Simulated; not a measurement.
Reaction R1 → P1, each structure at its B3LYP-D3(BJ)/def2-TZVP stationary point, reached from a drawn start; harmonic modes at that level show minima.
R1, Ge2H9NO (SMILES N.[GeH3][O][GeH3]) (charge 0, multiplicity 1):
| atom | x (Å) | y (Å) | z (Å) |
|---|---|---|---|
| O | 0.4016 | 0.2881 | 0.1479 |
| Ge | -1.1940 | 0.0681 | 0.9486 |
| H | -1.3523 | -1.4133 | 1.3077 |
| H | -2.2834 | 0.5754 | -0.0024 |
| H | -1.1612 | 0.9308 | 2.2349 |
| Ge | 1.7488 | 1.2994 | 0.7361 |
| H | 1.2847 | 2.7665 | 0.8313 |
| H | 2.8646 | 1.1345 | -0.3065 |
| H | 2.1998 | 0.7967 | 2.1221 |
| N | -0.8328 | -1.5907 | -1.8271 |
| H | -0.0411 | -1.0261 | -1.5334 |
| H | -0.5195 | -2.5505 | -1.9104 |
| H | -1.1154 | -1.2790 | -2.7487 |
P1, Ge2H9NO (SMILES [NH2][GeH3].[OH][GeH3]) (charge 0, multiplicity 1):
```xyz
13

Ge    -0.40721    -1.62904    -0.89802
H     -0.70584    -2.79692    -1.85639
H     -1.06689    -0.34474    -1.46512
H     -1.01957    -1.90580     0.48650
N      1.42900    -1.53915    -0.70499
H      1.69726    -0.70286    -0.19885
H      1.92916    -1.57193    -1.58382
Ge    -0.52245     2.09730     0.83424
H     -0.11549     2.57612    -0.56122
H     -0.33765     3.19878     1.89567
H     -1.96336     1.55806     0.86577
O      0.62850     0.75364     1.17587
H      0.45465     0.30662     2.01027
```

P less R. No zero-point or thermal terms; no spin–orbit coupling. One arrangement of each flexible species, with no search for the lowest. No counterpoise correction.

Frozen-core correlation throughout. In cc and def2 sets filled d and f shells under p-block atoms count as core.

The values were computed with an electronic-structure code (Gaussian basis) for Hartree–Fock, density functionals and correlated methods. No computed number here is a measurement.

Total energies in hartree:

```tsv
structure	PBE/def2-TZVPPD	B3LYP/def2-TZVPPD	CCSD(T)/aug-cc-pVDZ
R1	-4288.680291	-4289.585356	-4285.964684
P1	-4288.669258	-4289.572521	-4285.951431
```

Problem. Work out the reaction energy at each level in kcal/mol (1 hartree = 627.50947 kcal/mol), and say how far PBE/def2-TZVPPD lies from CCSD(T)/aug-cc-pVDZ.

Solution. 
- PBE/def2-TZVPPD: (-4288.669258) − (-4288.680291) = 0.011033 hartree = 6.92 kcal/mol
- B3LYP/def2-TZVPPD: (-4289.572521) − (-4289.585356) = 0.012835 hartree = 8.05 kcal/mol
- CCSD(T)/aug-cc-pVDZ: (-4285.951431) − (-4285.964684) = 0.013253 hartree = 8.32 kcal/mol
PBE/def2-TZVPPD less CCSD(T)/aug-cc-pVDZ: -1.40 kcal/mol. CCSD(T)/aug-cc-pVDZ is the level counted from, the highest shown, and no exact or measured value.

The program is a quantum-chemistry and plane-wave code.
